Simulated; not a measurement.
All-electron atom: the copper ion Cu24+ in [He] 2s2 2p1 (the NIST ground configuration). Method: non-relativistic Kohn-Sham, B86b exchange with PBE correlation, spin-polarised, spherical densities, point nucleus; open shells are filled with parallel spins first; computed with a radial shooting solver on a logarithmic mesh with Libxc functionals.

Local quantities along the radius. ELF = 1/(1 + alpha^2) is the electron localisation function; alpha = (tau - tau_W)/tau_unif compares the Pauli kinetic energy density with that of the uniform gas (summed over spins); 4 pi r^2 rho is in e/bohr; -r V(r) is the screened charge that the Kohn-Sham potential of spin up presents (atomic units).

r (bohr)	ELF	alpha	4 pi r^2 rho	-r V(r)
0.002403	1.000	0.002940	1.060	28.91
0.002982	1.000	0.003079	1.579	28.88
0.003701	1.000	0.003262	2.332	28.84
0.004593	1.000	0.003506	3.410	28.79
0.005701	1.000	0.003838	4.926	28.73
0.007132	1.000	0.004319	7.093	28.66
0.008852	1.000	0.004987	9.885	28.56
0.01099	1.000	0.005978	13.45	28.45
0.01363	1.000	0.007513	17.75	28.31
0.01692	1.000	0.01003	22.56	28.14
0.02117	1.000	0.01465	27.55	27.94
0.02628	0.999	0.02326	31.49	27.72
0.03261	0.998	0.04155	33.48	27.47
0.04047	0.993	0.08543	32.59	27.19
0.05023	0.959	0.2057	28.54	26.89
0.06234	0.754	0.5709	22.32	26.58
0.07799	0.269	1.649	15.94	26.25
0.0968	0.101	2.983	12.39	25.91
0.1201	0.174	2.178	12.42	25.63
0.1491	0.571	0.8669	14.41	25.43
0.1851	0.868	0.3902	15.13	25.18
0.2297	0.932	0.2698	12.50	24.92
0.2873	0.928	0.2781	7.369	24.68
0.3566	0.861	0.4015	3.019	24.52
0.4426	0.601	0.8155	0.7856	24.43
0.5493	0.142	2.461	0.1174	24.30
0.6817	0.007	11.94	0.008890	24.17
0.8461	0.000	103.4	0.0002914	24.08

On this mesh the ELF has minima near r = 0.097 bohr, which separate the shells, and maxima near 0.26 (0.94).

The calculation behind this needed 0.1 s of wall time on one thread of Arm Neoverse N1. The host was shared, so the time is rough.
